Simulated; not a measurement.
PBE against B3LYP (VWN5) for Si(Me)(OEt)2H, multiplicity 1. Each level is taken at its own relaxed geometries (where no basis is named, def2-SVP; DFT functionals carry a dispersion term only where D3 is named).

The structure compared is the lowest at B3LYP (VWN5) among those that both levels reach and that pass the checks made (modes over 15 cm⁻¹, clear bonding, no singlet with degenerate open orbitals and, where defined, T1 under 0.022 for singlets or 0.03 for open shells and <S²> within 0.1 of the pure value). Its geometry at B3LYP (VWN5):

```xyz
22

Si    -0.4640    -0.9579     0.7087
C     -1.2104    -2.3814    -0.2451
O     -1.3142     0.4628     0.5006
C     -1.6545     1.0752    -0.7316
C     -2.3127     2.4189    -0.4665
O      1.1076    -0.8153     0.1669
C      2.1051     0.0259     0.7230
C      3.4554    -0.3141     0.1152
H     -0.4796    -1.1672     2.1819
H     -1.1328    -2.2178    -1.3324
H     -2.2750    -2.5106     0.0101
H     -0.6841    -3.3210    -0.0104
H     -0.7509     1.2121    -1.3573
H     -2.3447     0.4249    -1.3049
H     -3.2209     2.2894     0.1432
H     -2.5932     2.9092    -1.4131
H     -1.6268     3.0838     0.0821
H      1.8571     1.0876     0.5304
H      2.1423    -0.0974     1.8239
H      3.4313    -0.1807    -0.9781
H      4.2435     0.3361     0.5290
H      3.7212    -1.3625     0.3244
```
Charge 0, spin multiplicity 1.

```json
[
 {"quantity": "mean C–C bond (Å)", "PBE": "1.520", "B3LYP (VWN5)": "1.519", "PBE − B3LYP (VWN5)": "+0.001"},
 {"quantity": "mean C–H bond (Å)", "PBE": "1.111", "B3LYP (VWN5)": "1.104", "PBE − B3LYP (VWN5)": "+0.007"},
 {"quantity": "mean C–Si bond (Å)", "PBE": "1.873", "B3LYP (VWN5)": "1.869", "PBE − B3LYP (VWN5)": "+0.004"},
 {"quantity": "mean O–C bond (Å)", "PBE": "1.424", "B3LYP (VWN5)": "1.418", "PBE − B3LYP (VWN5)": "+0.006"},
 {"quantity": "mean O–Si bond (Å)", "PBE": "1.682", "B3LYP (VWN5)": "1.669", "PBE − B3LYP (VWN5)": "+0.014"},
 {"quantity": "mean Si–H bond (Å)", "PBE": "1.501", "B3LYP (VWN5)": "1.488", "PBE − B3LYP (VWN5)": "+0.013"},
 {"quantity": "highest mode (cm⁻¹)", "PBE": "3084", "B3LYP (VWN5)": "3123", "PBE − B3LYP (VWN5)": "-39"},
 {"quantity": "harmonic zero-point energy (kcal/mol)", "PBE": "114.09", "B3LYP (VWN5)": "117.11", "PBE − B3LYP (VWN5)": "-3.02"}
]
```

The ab initio and DFT runs are restricted. Only some starts were tried; other isomers or loose complexes may lie lower. Modes are matched by rank, not by symmetry. 

B3LYP (VWN5) is itself an approximate functional, so these are differences between two approximations. Differences are taken before rounding.
Bonds are judged by distance (1.2 times the sum of covalent radii, 1.32 for bridging hydrogen, 1.5 where pieces are held stiffly; atoms across a flat four-ring of two O, N, S or halogen bridges, and doubly bridged s-block atoms, are not joined).
